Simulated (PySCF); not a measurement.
Compound: Pt(PH3)2(C3H6), C3H12P2Pt (singlet state).
Bonds: Pt1–P2, Pt1–P6, Pt1–C10, Pt1–C11, C10–C11, C11–C12. Hydrogens: H3, H4, H5 on P2; H7, H8, H9 on P6; H13, H14 on C10; H15 on C11; H16, H17, H18 on C12.

Theory: PBE0-D3(BJ)/def2-SVP geometry optimisation, gas phase, def2 core potentials past Kr (PySCF).

Give the optimised bond lengths and angles.

```json
{"bond": "Pt1–P2", "length (Å)": "2.300"}
{"bond": "Pt1–P6", "length (Å)": "2.289"}
{"bond": "Pt1–C10", "length (Å)": "2.117"}
{"bond": "Pt1–C11", "length (Å)": "2.123"}
{"bond": "P2–H3 and 5 like bonds", "length (Å)": "1.425"}
{"bond": "C10–C11", "length (Å)": "1.430"}
{"bond": "C10–H13, C10–H14", "length (Å)": "1.097"}
{"bond": "C11–C12", "length (Å)": "1.508"}
{"bond": "C11–H15", "length (Å)": "1.099"}
{"bond": "C12–H16, C12–H17, C12–H18", "length (Å)": "1.102"}
```

Bonds in one row agree within 0.01 Å and their mean is given. A selection of angles:
```json
{"angle": "P2–Pt1–P6", "degrees": "105.8"}
{"angle": "P2–Pt1–C10", "degrees": "107.9"}
{"angle": "P2–Pt1–C11", "degrees": "147.3"}
{"angle": "P6–Pt1–C10", "degrees": "146.3"}
{"angle": "P6–Pt1–C11", "degrees": "106.9"}
{"angle": "C10–Pt1–C11", "degrees": "39.4"}
{"angle": "Pt1–P2–H3", "degrees": "120.3"}
{"angle": "Pt1–P2–H4", "degrees": "117.4"}
{"angle": "Pt1–P2–H5", "degrees": "125.1"}
{"angle": "H3–P2–H4", "degrees": "96.3"}
{"angle": "Pt1–P6–H7", "degrees": "120.6"}
{"angle": "Pt1–P6–H9", "degrees": "122.9"}
{"angle": "Pt1–C10–C11", "degrees": "70.5"}
{"angle": "Pt1–C10–H13", "degrees": "113.4"}
{"angle": "Pt1–C10–H14", "degrees": "111.8"}
{"angle": "C11–C10–H13", "degrees": "119.3"}
{"angle": "H13–C10–H14", "degrees": "114.1"}
{"angle": "Pt1–C11–C10", "degrees": "70.1"}
{"angle": "Pt1–C11–C12", "degrees": "116.5"}
{"angle": "Pt1–C11–H15", "degrees": "109.6"}
{"angle": "C10–C11–C12", "degrees": "122.2"}
{"angle": "C10–C11–H15", "degrees": "116.4"}
{"angle": "C12–C11–H15", "degrees": "113.9"}
{"angle": "C11–C12–H16", "degrees": "111.8"}
{"angle": "H16–C12–H17", "degrees": "107.2"}
```

Torsions: P2–Pt1–C10–C11 178° (antiperiplanar); P2–Pt1–C11–C10 -4° (synperiplanar). The mirror-image conformer, all signs reversed, is as good.

The C–C distances run from 1.430 Å (C10–C11) to 1.508 Å (C11–C12), a spread of 0.078 Å. P2 (phosphorus bonded to Pt and 3 H) has angles from 95.6° to 125.1°. Pt1 (platinum bonded to 2 C and 2 P) has angles from 39.4° to 147.3°.

Point group: C1 (no symmetry element, even within 0.4 Å). Not checked by PBE0-D3(BJ)/def2-SVP frequencies.

Timing: the PBE0-D3(BJ)/def2-SVP geometry optimisation behind this (18 atoms in its input) took 3 min of wall time on one thread of Arm Neoverse V1, with a peak memory of 0.69 GiB. The host was shared with other jobs.
